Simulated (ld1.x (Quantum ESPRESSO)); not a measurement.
**Logarithmic derivatives: Pm, ultrasoft**

```json
{"Element": "Pm (Z = 61)", "Generator": "ld1.x (Quantum ESPRESSO) 7.5", "Type": "ultrasoft", "Functional": "PBEsol", "Relativity": "fully relativistic", "Frozen core": "[Xe]", "Valence charge": "7", "Reference configuration": "4f4 5d0 6s0 6p0 (charge +3)", "Partial waves": "6s (bound, empty): rcut 2.25, rcutus 2.95 bohr; 6s channel at -0.75 Ry: rcut 2.25, rcutus 2.95 bohr; 6p (bound, empty): rcut 2.90, rcutus 3.95 bohr; 6p channel at 0.9 Ry: rcut 2.90, rcutus 3.95 bohr; 5d (bound, empty): rcut 1.85, rcutus 2.35 bohr; 5d channel at -1.1 Ry: rcut 1.85, rcutus 2.35 bohr; 4f (bound): rcut 1.35, rcutus 1.45 bohr; 4f channel at -1.05 Ry: rcut 1.35, rcutus 1.45 bohr", "Local potential": "all-electron potential smoothed inside 1.60 bohr (lloc = -1)", "Core correction": "none", "Augmentation charge": "PSQ, radius 1.05 bohr"}
```

Open shells are filled in proportion to 2j + 1 (rel_dist='average').

The phase is arctan(r·u′/u) with u = r·R(r), unwrapped; energies in Ry, scanned from -4 to 5 Ry. A pole is an energy at which the radial function vanishes at the test radius. The pseudo phase is shifted by a multiple of π to meet the all-electron one at the reference energy, and phase errors are pseudo minus all-electron; the curves can meet again beyond the range given. Levels narrower than the energy grid can be missing from the lists of poles. n/a: not evaluated, since a narrow level or a reset projector energy made the automatic matching unsafe.

```
channel  radius (bohr)  reference energy (Ry)  poles, all-electron      poles, pseudo  unbroken range about the reference energy with phases within 0.05 rad  phase error 1 Ry above the reference energy (rad)
      s           4.30                  -1.58          -1.21, 2.05        -1.21, 2.17                                                              below 0.1                                             +0.001
   p1/2           4.30                  -1.25          -0.65, 2.73  -0.65, 2.45, 4.46                                                                    n/a                                                n/a
   p3/2           4.30                  -1.20   -3.52, -0.51, 2.94  -0.52, 2.51, 4.44                                                            -3.5 to 2.6                                             -0.001
   d3/2           4.30                  -1.80    -1.74, 0.64, 4.32  -1.74, 0.63, 4.02                                                              below 2.0                                             -0.000
   d5/2           4.30                  -1.77    -1.70, 0.68, 4.37  -1.70, 0.67, 4.07                                                              below 2.0                                             -0.000
   f5/2           4.30                  -2.35          -0.01, 2.55        -0.01, 2.56                                                              below 4.1                                             +0.000
   f7/2           4.30                  -2.31          -0.00, 2.56        -0.00, 2.57                                                                    n/a                                                n/a
```

Note: ghost states, extra bound levels that the all-electron valence spectrum of the same l lacks: s at -184.5 eV, p3/2 at -97.0 eV, p1/2 at -89.4 eV. A true bound ghost makes a file unfit for plane-wave use.

Phases in the f7/2 channel:

```
E (Ry)  all-electron   pseudo
 -4.00         1.439    1.439
 -3.52         1.428    1.428
 -3.04         1.412    1.412
 -2.56         1.390    1.390
 -2.08        -1.780   -1.780
 -1.60        -1.842   -1.842
 -1.12        -2.007   -2.007
 -0.64        -3.527   -3.527
 -0.16        -4.637   -4.637
  0.32        -4.828   -4.828
  0.80        -5.106   -5.106
  1.28        -7.170   -7.165
  1.76        -7.699   -7.698
  2.24        -7.810   -7.809
  2.72        -7.872   -7.871
  3.20        -7.931   -7.929
  3.68        -8.027   -8.021
  4.16        -8.439   -8.386
  4.64       -10.601  -10.559
```

The run behind this took 2.2 s (wall time) on one thread (processor not recorded).
